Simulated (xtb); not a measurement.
Here is a job for xtb.
```
$ xtb mol.xyz --gfn 1 --chrg -1 --gbsa toluene --json

# file mol.xyz
7

C      1.03122527     0.26943619    -0.15666116
N      0.07689921     1.17287628     0.12394473
C     -0.98983936     0.36178684     0.22336621
N     -0.72726811    -0.91718413     0.02493251
N      0.60301301    -0.97797007    -0.22520459
H      2.06709405     0.54175000    -0.31383194
H     -1.98391828     0.72685719     0.44789311
```

Q: Give the total energy at the level GFN1-xTB with GBSA(toluene) (xtb).

A: -15.1380 Eh

Q: Predict the HOMO-LUMO gap from GFN1-xTB with GBSA(toluene).

A: 5.23 eV
